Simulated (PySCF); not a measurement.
In(F)2(Cl)(SH2) (ClF2H2InS), SMILES S.[Cl][In]([F])[F] (of its parts, which are bonded in the computed structure), neutral, multiplicity 1. Atoms are numbered in the order given.

```xyz
7

In     0.2756    -0.2085     0.0000
F      1.1142     0.5639     1.6329
F      1.1142     0.5639    -1.6329
Cl    -0.8422    -2.2629     0.0000
S     -1.1729     2.1202     0.0000
H     -0.2390     2.3072    -0.9890
H     -0.2390     2.3072     0.9890
```

Geometry: PBE-D3(BJ)/def2-SVP. The def2 effective core potentials stand for the cores of In; spin–orbit coupling is left out.

The numbers are results of TDA-PBE0/def2-SVPD (PySCF 2.14.0), not measurements.

Vertical excitations.  State labels are in the subgroup Cs.

Computed excitation energies, oscillator strengths and character:
```json
[
 {"state": "S1", "symmetry": "A\"", "energy (eV)": "5.24", "λ (nm)": "237", "f": "0.017", "main pairs": "HOMO−1→LUMO 99 %"},
 {"state": "S2", "symmetry": "A'", "energy (eV)": "5.27", "λ (nm)": "235", "f": "0.033", "main pairs": "HOMO→LUMO 77 %, HOMO−2→LUMO 22 %"},
 {"state": "S3", "symmetry": "A'", "energy (eV)": "5.94", "λ (nm)": "209", "f": "0.180", "main pairs": "HOMO−2→LUMO 70 %, HOMO→LUMO 19 %"},
 {"state": "S4", "symmetry": "A\"", "energy (eV)": "6.24", "λ (nm)": "199", "f": "0.016", "main pairs": "HOMO−4→LUMO 94 %"},
 {"state": "S5", "symmetry": "A\"", "energy (eV)": "6.27", "λ (nm)": "198", "f": "0.000", "main pairs": "HOMO−5→LUMO 97 %"},
 {"state": "S6", "symmetry": "A'", "energy (eV)": "6.32", "λ (nm)": "196", "f": "0.061", "main pairs": "HOMO−3→LUMO 76 %, HOMO−7→LUMO 20 %"},
 {"state": "S7", "symmetry": "A'", "energy (eV)": "6.95", "λ (nm)": "178", "f": "0.039", "main pairs": "HOMO−6→LUMO 86 %"},
 {"state": "S8", "symmetry": "A\"", "energy (eV)": "7.09", "λ (nm)": "175", "f": "0.000", "main pairs": "HOMO→LUMO+1 57 %, HOMO−2→LUMO+1 40 %"},
 {"state": "S9", "symmetry": "A'", "energy (eV)": "7.31", "λ (nm)": "170", "f": "0.086", "main pairs": "HOMO−7→LUMO 56 %, HOMO→LUMO+2 13 %, HOMO−3→LUMO 10 %"},
 {"state": "S10", "symmetry": "A\"", "energy (eV)": "7.56", "λ (nm)": "164", "f": "0.001", "main pairs": "HOMO−1→LUMO+2 76 %, HOMO−1→LUMO+3 23 %"},
 {"state": "T1", "symmetry": "A\"", "energy (eV)": "4.80", "λ (nm)": "258", "f": "0", "main pairs": "HOMO−1→LUMO 98 %"},
 {"state": "T2", "symmetry": "A'", "energy (eV)": "4.81", "λ (nm)": "258", "f": "0", "main pairs": "HOMO→LUMO 93 %"},
 {"state": "T3", "symmetry": "A'", "energy (eV)": "5.19", "λ (nm)": "239", "f": "0", "main pairs": "HOMO−2→LUMO 91 %"},
 {"state": "T4", "symmetry": "A'", "energy (eV)": "5.58", "λ (nm)": "222", "f": "0", "main pairs": "HOMO−3→LUMO 95 %"}
]
```
Triplets are in the Tamm–Dancoff approximation.
